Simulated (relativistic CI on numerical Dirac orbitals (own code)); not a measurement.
## Am⁵⁺: 6s photoemission

Computed with this model: Dirac-Coulomb-Breit CI, orbitals from a KLI potential per configuration, model QED (radiative potential, 1s self-energy scaled to tabulated hydrogen-like ionisation energies), valence Slater integrals scaled by 0.8, multiplet model of photoemission in the sudden approximation; configurations [Rn] 5f4 → [Xe] 4f14 5d10 5f4 6s 6p6; 80 K; Lorentzian 2 eV and Gaussian 0.6 eV FWHM. Energies are those of the free ion, without screening or charge transfer. The energies are binding energies and can lie tens of eV above those of solids. Without intra-shell correlation the exchange splitting of an s hole comes out too large, often by half or more. S is read from ⟨S²⟩ = S(S + 1).

free ion: ground-state S = 1.82, centroid 117.33 eV. Peaks (eV, height): 116.2 (100), 119.4 (54).

Strongest unbroadened transitions for free ion:

| Energy (eV) | Relative strength |
| --- | --- |
| 116.06 | 100.0 |
| 116.51 | 50.0 |
| 118.39 | 0.2 |
| 118.48 | 10.0 |
| 118.70 | 0.3 |
| 119.13 | 11.0 |
| 119.40 | 0.8 |
| 119.52 | 40.2 |
| 120.14 | 14.8 |
| 120.33 | 0.0 |
| 120.39 | 0.0 |
| 120.57 | 0.1 |
| 121.09 | 0.0 |
| 121.47 | 0.0 |
| 121.66 | 0.0 |
| 121.70 | 0.3 |
| 121.99 | 0.2 |
| 122.12 | 0.1 |
